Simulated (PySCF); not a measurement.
B(F)(Cl)2(NH3) (BCl2FH3N), SMILES B(Cl)(F)Cl.N (of its parts, which are bonded in the computed structure), neutral, multiplicity 1.

Coordinates come from a B3LYP-D3(BJ)/def2-SVP optimisation. The structure was generated by enumeration; whether it is a known compound was not checked.

All values below come from CAM-B3LYP/def2-TZVP (PySCF).

Isolated molecule, no solvent.

Computed frontier levels, gap, dipole moment and polarisability:
```yaml
highest_occupied_level: -9.54 eV
lowest_empty_level: 0.44 eV
orbital_gap: 9.98 eV
dipole_moment: 6.32 D
quadrupole, principal values (traceless, Buckingham form, about the centre of nuclear charge): -7.78, -6.33, 14.10 D·Å
mean_static_polarisability: 48.0 bohr³ (7.11 Å³)
polarisability_principal_values: 41.3, 47.6, 55.1 bohr³
```
